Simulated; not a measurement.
`C[SiH](C)S[SiH2]Cl`, charge 0, multiplicity 1.

(1) Give a relaxed structure at PBE0-D4/def2-TZVP. (Estimate.)

## Answers

(1) The calculation gave: 
Z-matrix (Å, degrees):
```
C
Si 1 1.862
H 1 1.092 2 110.7
H 1 1.094 2 110.2 3 120.1
H 1 1.092 2 110.8 3 -120.1
C 2 1.865 1 111.9 3 -59.9
S 2 2.168 1 109.8 3 65.2
H 2 1.487 1 110.2 3 177.3
H 6 1.094 2 108.9 1 -63.5
H 6 1.092 2 111.8 1 55.4
H 6 1.092 2 111.6 1 177.2
Si 7 2.106 2 102.1 1 -89.2
Cl 12 2.065 7 113.1 2 57.2
H 12 1.479 7 106.8 2 175.6
H 12 1.479 7 112.5 2 -62.2
```
This is one stationary point; other conformers may exist.

Wall-clock time of a run on this molecule (15 atoms): PBE0-D4/def2-TZVP relaxation, 54 s. It ran on one NVIDIA H100 GPU, with 2 threads of AMD EPYC 7R13. The host and GPU were shared with other jobs. The program was a development build.
